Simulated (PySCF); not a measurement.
Isomers of C3H8Ge, mass 117.984 u with the commonest isotopes. Method: PySCF 2.14.0, PBE0-D3(BJ)/def2-SVP geometry optimisation, gas phase. One conformer each, none proved a minimum here; rigid rotors.

Task: Order these by rotational constant C, smallest first.
A. `C=[C](C)[GeH3]`
B. `[CH2:1]=[CH:2][CH2:3][GeH3:4]` with C1–C2–C3–Ge4 -107°
C. `C1[CH2][GeH2][CH2]1`
D. `[H][Ge]([H])([CH3])[CH]=C` (GeH2Me(vinyl))
E. `[GeH3][CH]1CC1`

Result: B (1874 MHz), A (2216 MHz), E (2317 MHz), D (2435 MHz), C (3165 MHz).

Task: Order these by out-of-plane moment Σ m c² = (Ia + Ib − Ic)/2, largest first.
A. GeH2Me(vinyl), `C=[CH][GeH2][CH3]`
B. `C1[CH2][GeH2][CH2]1`
C. `C=[C](C)[GeH3]`
D. `[CH2:1]=[CH:2][CH2:3][GeH3:4]` with C1–C2–C3–Ge4 -107°
E. `[GeH3][CH]1CC1`

Result: E (13.48 u·Å²), A (12.78 u·Å²), D (12.34 u·Å²), B (9.46 u·Å²), C (4.69 u·Å²).

Task: Order these by dipole moment, largest first.
A. `C1[CH2][GeH2][CH2]1`
B. `[GeH3][CH]1CC1`
C. `[CH2:1]=[CH:2][CH2:3][GeH3:4]` with C1–C2–C3–Ge4 -107°
D. GeH2Me(vinyl), `[CH3][GeH2][CH]=C`

Result: B (0.81 D), D (0.67 D), C (0.47 D), A (0.34 D).

```json
{"SMILES": "[GeH3][CH]1CC1", "point group": "Cs", "Ia (u·Å²)": "36.50", "Ib (u·Å²)": "208.60", "Ic (u·Å²)": "218.13", "κ": "-0.98", "μa (D)": "0.76", "μb (D)": "0.00", "μc (D)": "0.26"}
{"SMILES": "[H][Ge]([H])([CH3])[CH]=C", "point group": "C1", "Ia (u·Å²)": "49.51", "Ib (u·Å²)": "183.63", "Ic (u·Å²)": "207.59", "κ": "-0.92", "μa (D)": "0.00", "μb (D)": "0.67", "μc (D)": "0.03"}
{"SMILES": "C=C[CH2][GeH3]", "point group": "C1", "Ia (u·Å²)": "34.18", "Ib (u·Å²)": "260.15", "Ic (u·Å²)": "269.65", "κ": "-0.99", "μa (D)": "0.12", "μb (D)": "0.45", "μc (D)": "0.03"}
{"SMILES": "C=[C](C)[GeH3]", "point group": "Cs", "Ia (u·Å²)": "59.68", "Ib (u·Å²)": "177.81", "Ic (u·Å²)": "228.11", "κ": "-0.80", "μa (D)": "0.63", "μb (D)": "0.22", "μc (D)": "0.00"}
{"SMILES": "C1[CH2][GeH2][CH2]1", "point group": "Cs", "Ia (u·Å²)": "57.80", "Ib (u·Å²)": "120.81", "Ic (u·Å²)": "159.68", "κ": "-0.63", "μa (D)": "0.32", "μb (D)": "0.00", "μc (D)": "0.11"}
```

Run times: 5 timed runs behind this (PBE0-D3(BJ)/def2-SVP geometry optimisation; inputs of 12 atoms) took 13 to 38 s of wall time each (median 20 s), on one thread of Arm Neoverse V2 or Intel Xeon Platinum 8488C (where recorded). Some hosts were shared, so the times are rough.
